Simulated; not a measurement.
Consider the redistribution: `[OH][GaH][SeH]` + `C[O][Zr]([OH])([SeH])[O]C` → `C[O][Zr]([SeH])([SeH])[O]C` + `[OH][GaH][OH]`.

Computed with an electronic-structure code on PBE0-D4/def2-TZVP structures; ΔE is electronic, products minus reactants. CCSD(T)/CBS adds triple-zeta CCSD(T) − MP2 to the extrapolated MP2 energy (def2 sets, frozen cores). DFT in def2-TZVPP. def2 core potentials past Kr. For Ga, Se, Zr outer-core shells are correlated without core-valence functions, which leaves a few kJ/mol of doubt a bond. Scalar relativity is left out up to krypton. Each species was taken in one conformer, which may not be the lowest.

`[OH][GaH][SeH]`:

Z-matrix (Å, degrees):
```
Ga
Se 1 2.328
O 1 1.782 2 119.4
H 1 1.550 2 122.4 3 180.0
H 2 1.469 1 93.1 3 0.1
H 3 0.959 1 114.9 2 -0.1
```

`C[O][Zr]([OH])([SeH])[O]C`:

```xyz
15

C     0.130    1.455    2.559
O    -0.080    1.143    1.220
Zr   -0.437    0.489   -0.532
O    -2.312    0.423   -0.940
Se    0.779    2.202   -2.109
O     0.327   -1.242   -0.775
C     0.901   -2.495   -0.941
H     0.662    2.408    2.642
H    -0.824    1.545    3.088
H     0.729    0.680    3.047
H    -3.261    0.382   -1.009
H     0.205    1.533   -3.287
H     0.163   -3.209   -1.322
H     1.731   -2.441   -1.653
H     1.287   -2.872    0.012
```

`C[O][Zr]([SeH])([SeH])[O]C`:

```xyz
15

C     1.830   -1.569    1.612
O     1.212   -0.909    0.552
Zr    0.152   -0.049   -0.759
Se   -0.954   -1.780   -2.358
Se    1.830    1.500   -2.008
O    -1.309    0.939   -0.073
C    -2.270    1.710    0.579
H     1.593   -2.636    1.580
H     2.915   -1.449    1.543
H     1.492   -1.160    2.569
H     0.376   -2.342   -2.644
H     0.727    1.989   -2.852
H    -2.018    2.771    0.499
H    -3.250    1.546    0.121
H    -2.327    1.439    1.637
```

`[OH][GaH][OH]`:

Cartesian coordinates in Å:
```
O 0.417 0.932 -0.989
Ga -0.414 -0.284 0.022
O 0.494 -0.678 1.497
H -0.044 1.171 -1.795
H -1.771 -0.953 -0.301
H 1.317 -0.188 1.566
```

**Question.** Is it downhill or uphill in electronic energy at CCSD(T)/CBS, and by how much? (An estimate is asked.)

**Answer.** The program gave: Uphill: ΔE = +13.0 kcal/mol.

**Question.** What do these levels give: B97M-V, BHLYP-D4, CAM-B3LYP-D4, MP2/def2-TZVPP, SCS-MP2/def2-TZVPP, CCSD/CBS(def2)? (Best estimate.)

**Answer.** The calculation gave: B97M-V 14.2, BHLYP-D4 15.2, CAM-B3LYP-D4 15.6, MP2/def2-TZVPP 10.8, SCS-MP2/def2-TZVPP 11.6, CCSD/CBS(def2) 14.1 kcal/mol.

Largest T1 diagnostic among the species: 0.015.

From BLYP to BHLYP (50 % exact exchange), in def2-TZVPP and without D4, ΔE moves by +0.9 kcal/mol. At CCSD(T), def2-SVP lies +2.5 kcal/mol from the extrapolated value and def2-TZVPP −1.0 kcal/mol. Leaving LDA and LC-ωPBE aside and taking each functional with its dispersion term where it has one, the values, not all of them listed here, spread over 2.5 kcal/mol, from PBE-QIDH to CAM-B3LYP-D4.

Wall times of runs on species here (6 to 15 atoms): LC-wPBE/def2-TZVPP single point (4 runs), 1 to 15 s each on 2 to 4 threads, plus one NVIDIA H100 GPU for 2 of the runs; CAM-B3LYP-D4/def2-TZVPP single point (4 runs), 1.2 to 16 s each on 2 to 4 threads, plus one NVIDIA H100 GPU for 2 of the runs; B97M-V/def2-TZVPP single point (4 runs), 3.2 to 11 s each on 2 to 4 threads, plus one NVIDIA H100 GPU for 2 of the runs; PBE0-D4/def2-TZVP vibrational analysis (3 runs), 31 s to 4.3 min each on 2 to 4 threads, plus one NVIDIA H100 GPU for one of the runs. They ran on various AMD EPYC and Arm Neoverse processors (where recorded). Some hosts and some GPUs were shared, so the times are rough. The program was a development build.
